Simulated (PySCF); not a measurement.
Members of one series of related molecules.

All values: PBE0/pcSseg-1 (PySCF) at GFN2-xTB geometries, gas phase, one conformer each.

Problem. Rank by the highest IAO charge on any atom, lowest value first.
A. `C[C@@H]1C[Si@@H](Cl)[Si@@H](O[SiH3])O1`
B. `[SiH3]O[Si@@]1([SiH2]Cl)C[C@H](O1)C`
C. `CO[Si@@H](OC(C)C)[SiH2]Cl`
D. `CC(C)O[C@H](O[SiH3])[SiH2]Cl`
E. `CC(C)O[Si@H](CCl)O[SiH3]`
F. `C(C)(O[Si@@H](O[SiH3])[SiH2]F)C`

Solution. D (+0.861 e), F (+1.049 e), A (+1.072 e), C (+1.092 e), B (+1.179 e), E (+1.340 e).

Problem. Rank by the lowest Hirshfeld charge on any atom, highest value first.
A. `CC1(C)O[Si@@H](O[SiH3])[Si@@H]1Cl`
B. `CO[Si@@H](OC(C)C)[SiH2]Cl`
C. `CC(C)O[C@H](O[SiH3])[SiH2]Cl`
D. `CC(C)O[Si@@H]1O[SiH2][Si@@H]1Cl`

Solution. C (-0.217 e), B (-0.227 e), A (-0.302 e), D (-0.318 e).

Problem. Rank by dipole moment, lowest first.
A. `[CH3:1][C:2]1([CH3:3])[O:4][Si@@H:5]([O:6][SiH3:7])[Si@@H:8]1[Cl:9]` with O4–Si5–O6–Si7 30°
B. `[CH2:1]=[C:2]([CH3:3])[O:4][Si@H:5]([O:6][SiH3:7])[SiH2:8][Cl:9]` with C1–C2–O4–Si5 -8°, C2–O4–Si5–O6 -50°, O4–Si5–O6–Si7 -33°, O4–Si5–Si8–Cl9 -154°
C. `[CH3:1][CH:2]([CH3:3])[O:4][Si@H:5]([CH2:6][Cl:7])[O:8][SiH3:9]` with C1–C2–O4–Si5 138°, C2–O4–Si5–C6 167°, O4–Si5–C6–Cl7 178°, O4–Si5–O8–Si9 132°
D. `[CH3:1][CH:2]([CH3:3])[O:4][Si@@H:5]1[O:6][SiH2:7][Si@@H:8]1[Cl:9]` with C1–C2–O4–Si5 -45°, C2–O4–Si5–O6 -176°
E. `[CH3:1][C@@H:2]1[CH2:3][Si@@:4]([O:5][SiH3:6])([SiH2:7][Cl:8])[O:9]1` with C3–Si4–O5–Si6 -151°, C3–Si4–Si7–Cl8 -116°
F. `[CH3:1][CH:2]([CH3:3])[O:4][Si@@H:5]([O:6][SiH3:7])[SiH2:8][F:9]` with C1–C2–O4–Si5 130°, C2–O4–Si5–O6 51°, O4–Si5–O6–Si7 78°, O4–Si5–Si8–F9 165°

Solution. A (1.44 D), D (1.59 D), E (1.75 D), C (2.44 D), B (2.65 D), F (3.00 D).

All values together:

| SMILES | change | formula | μ (D) | HOMO (eV) | LUMO (eV) | lowest IAO charge (e) | highest IAO charge (e) | lowest Hirshfeld charge (e) | highest Hirshfeld charge (e) |
| --- | --- | --- | --- | --- | --- | --- | --- | --- | --- |
| CC(C)O[Si@H](O[SiH3])[SiH2]Cl | parent | C3H13ClO2Si3 | 3.01 | -7.82 | -0.39 | -0.889 (O) | +1.072 (Si) | -0.303 (O) | +0.394 (Si) |
| C=C(C)O[Si@H](O[SiH3])[SiH2]Cl | C-C bond made double | C3H11ClO2Si3 | 2.65 | -7.11 | -0.70 | -0.888 (O) | +1.073 (Si) | -0.302 (O) | +0.394 (Si) |
| CC(C)O[Si@@H]1O[SiH2][Si@@H]1Cl | ring closed by a new Si-Si bond | C3H11ClO2Si3 | 1.59 | -7.33 | -1.11 | -0.894 (O) | +1.072 (Si) | -0.318 (O) | +0.371 (Si) |
| CC(C)O[Si@@H](O[SiH3])[SiH2]F | Cl replaced by F | C3H13FO2Si3 | 3.00 | -7.93 | -0.66 | -0.890 (O) | +1.049 (Si) | -0.303 (O) | +0.394 (Si) |
| CO[Si@@H](OC(C)C)[SiH2]Cl | Si replaced by C | C4H13ClO2Si2 | 2.34 | -7.60 | -0.49 | -0.660 (O) | +1.092 (Si) | -0.227 (O) | +0.375 (Si) |
| CCO[Si@@H](O[SiH3])[SiH2]Cl | terminal C group replaced by H | C2H11ClO2Si3 | 3.06 | -7.85 | -0.47 | -0.888 (O) | +1.077 (Si) | -0.302 (O) | +0.395 (Si) |
| CC1(C)O[Si@@H](O[SiH3])[Si@@H]1Cl | ring closed by a new Si-C bond | C3H11ClO2Si3 | 1.44 | -7.38 | -0.81 | -0.878 (O) | +1.083 (Si) | -0.302 (O) | +0.398 (Si) |
| CC(C)O[C@H](O[SiH3])[SiH2]Cl | Si replaced by C | C4H13ClO2Si2 | 1.83 | -7.68 | 0.00 | -0.648 (O) | +0.861 (Si) | -0.217 (O) | +0.381 (Si) |
| C[C@@H]1C[Si@@H](Cl)[Si@@H](O[SiH3])O1 | ring closed by a new Si-C bond | C3H11ClO2Si3 | 1.47 | -7.52 | -0.75 | -0.877 (O) | +1.072 (Si) | -0.300 (O) | +0.395 (Si) |
| CC(C)O[Si@H](CCl)O[SiH3] | Si replaced by C | C4H13ClO2Si2 | 2.44 | -7.83 | 0.29 | -0.890 (O) | +1.340 (Si) | -0.301 (O) | +0.453 (Si) |
| CC(C)O[Si@@H](O)[SiH2]Cl | terminal Si group replaced by H | C3H11ClO2Si2 | 2.30 | -7.69 | -0.63 | -0.797 (O) | +1.105 (Si) | -0.311 (O) | +0.381 (Si) |
| C[C@@H]1C[Si@@](O[SiH3])([SiH2]Cl)O1 | ring closed by a new Si-C bond | C3H11ClO2Si3 | 1.75 | -7.59 | -0.64 | -0.869 (O) | +1.179 (Si) | -0.297 (O) | +0.407 (Si) |

Conformers: `[CH3:1][CH:2]([CH3:3])[O:4][Si@H:5]([O:6][SiH3:7])[SiH2:8][Cl:9]` with C1–C2–O4–Si5 110°, C2–O4–Si5–O6 -51°, O4–Si5–O6–Si7 -78°, O4–Si5–Si8–Cl9 -177°; `[CH2:1]=[C:2]([CH3:3])[O:4][Si@H:5]([O:6][SiH3:7])[SiH2:8][Cl:9]` with C1–C2–O4–Si5 -8°, C2–O4–Si5–O6 -50°, O4–Si5–O6–Si7 -33°, O4–Si5–Si8–Cl9 -154°; `[CH3:1][CH:2]([CH3:3])[O:4][Si@@H:5]1[O:6][SiH2:7][Si@@H:8]1[Cl:9]` with C1–C2–O4–Si5 -45°, C2–O4–Si5–O6 -176°; `[CH3:1][CH:2]([CH3:3])[O:4][Si@@H:5]([O:6][SiH3:7])[SiH2:8][F:9]` with C1–C2–O4–Si5 130°, C2–O4–Si5–O6 51°, O4–Si5–O6–Si7 78°, O4–Si5–Si8–F9 165°; `[CH3:1][O:2][Si@@H:3]([O:4][CH:5]([CH3:6])[CH3:7])[SiH2:8][Cl:9]` with C1–O2–Si3–O4 53°, O2–Si3–O4–C5 169°, Si3–O4–C5–C6 135°, O2–Si3–Si8–Cl9 -179°; `[CH3:1][CH2:2][O:3][Si@@H:4]([O:5][SiH3:6])[SiH2:7][Cl:8]` with C1–C2–O3–Si4 -158°, C2–O3–Si4–O5 47°, O3–Si4–O5–Si6 60°, O3–Si4–Si7–Cl8 168°; `[CH3:1][C:2]1([CH3:3])[O:4][Si@@H:5]([O:6][SiH3:7])[Si@@H:8]1[Cl:9]` with O4–Si5–O6–Si7 30°; `[CH3:1][CH:2]([CH3:3])[O:4][C@H:5]([O:6][SiH3:7])[SiH2:8][Cl:9]` with C1–C2–O4–C5 91°, C2–O4–C5–O6 -72°, O4–C5–O6–Si7 152°, O4–C5–Si8–Cl9 -76°; `[CH3:1][C@@H:2]1[CH2:3][Si@@H:4]([Cl:5])[Si@@H:6]([O:7][SiH3:8])[O:9]1` with Si4–Si6–O7–Si8 49°, C1–C2–C3–Si4 -83°, C2–C3–Si4–Cl5 -147°, C3–Si4–Si6–O7 -110°, Si4–Si6–O9–C2 21°; `[CH3:1][CH:2]([CH3:3])[O:4][Si@H:5]([CH2:6][Cl:7])[O:8][SiH3:9]` with C1–C2–O4–Si5 138°, C2–O4–Si5–C6 167°, O4–Si5–C6–Cl7 178°, O4–Si5–O8–Si9 132°; `[CH3:1][CH:2]([CH3:3])[O:4][Si@@H:5]([OH:6])[SiH2:7][Cl:8]` with C1–C2–O4–Si5 -135°, C2–O4–Si5–O6 -172°, O4–Si5–O6–H -38°, O4–Si5–Si7–Cl8 71°; `[CH3:1][C@@H:2]1[CH2:3][Si@@:4]([O:5][SiH3:6])([SiH2:7][Cl:8])[O:9]1` with C3–Si4–O5–Si6 -151°, C3–Si4–Si7–Cl8 -116°.

Problem. Give the shifts from the parent, `CC(C)O[Si@H](O[SiH3])[SiH2]Cl`.

Solution. 
| SMILES | change in μ (D) | change in HOMO (eV) | change in LUMO (eV) |
| --- | --- | --- | --- |
| C=C(C)O[Si@H](O[SiH3])[SiH2]Cl | -0.36 | +0.71 | -0.31 |
| CC(C)O[Si@@H]1O[SiH2][Si@@H]1Cl | -1.42 | +0.49 | -0.72 |
| CC(C)O[Si@@H](O[SiH3])[SiH2]F | -0.01 | -0.11 | -0.27 |
| CO[Si@@H](OC(C)C)[SiH2]Cl | -0.67 | +0.22 | -0.10 |
| CCO[Si@@H](O[SiH3])[SiH2]Cl | +0.05 | -0.03 | -0.08 |
| CC1(C)O[Si@@H](O[SiH3])[Si@@H]1Cl | -1.57 | +0.44 | -0.42 |
| CC(C)O[C@H](O[SiH3])[SiH2]Cl | -1.18 | +0.14 | +0.39 |
| C[C@@H]1C[Si@@H](Cl)[Si@@H](O[SiH3])O1 | -1.54 | +0.30 | -0.36 |
| CC(C)O[Si@H](CCl)O[SiH3] | -0.57 | -0.01 | +0.68 |
| CC(C)O[Si@@H](O)[SiH2]Cl | -0.71 | +0.13 | -0.24 |
| C[C@@H]1C[Si@@](O[SiH3])([SiH2]Cl)O1 | -1.26 | +0.23 | -0.25 |

Run times: 12 timed runs behind this (PBE0/pcSseg-1 NMR shielding; inputs of 19 to 22 atoms) took 71 s to 4.3 min of wall time each (median 2.8 min), on one thread of various Arm Neoverse and Intel Xeon processors. The hosts were shared with other jobs, which can slow a run.
